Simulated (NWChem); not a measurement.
Species: C4H5FO; SMILES CC1COC=1F

```xyz
11

C      0.9130    -1.9185    -0.0038
C      0.0751    -0.7006    -0.0141
C      0.1974     0.6252    -0.1548
F      1.1364     1.5045    -0.3555
O     -1.0825     1.0410    -0.0339
C     -1.3951    -0.3801     0.1397
H      0.8446    -2.4605     0.9546
H      1.9691    -1.6567    -0.1608
H      0.6250    -2.6263    -0.7994
H     -1.8461    -0.5435     1.1304
H     -2.0707    -0.7131    -0.6630
```
Atoms are numbered in this order, from 1.

Program: NWChem. Pople sets run with spherical d functions. All runs use the structure optimised with PBE0/def2-SVP. Vzz is the largest principal value of the second derivative of the potential at the nucleus (NWChem prints the opposite sign); η is the asymmetry. Non-relativistic.

```tsv
level	Vzz O5 (a.u.)	η O5
PBE0/def2-SVP	-1.664	0.72
PBE0/6-31G*	-1.647	0.69
CAM-B3LYP/6-31G*	-1.651	0.70
CAM-B3LYP/def2-SVP	-1.667	0.74
```
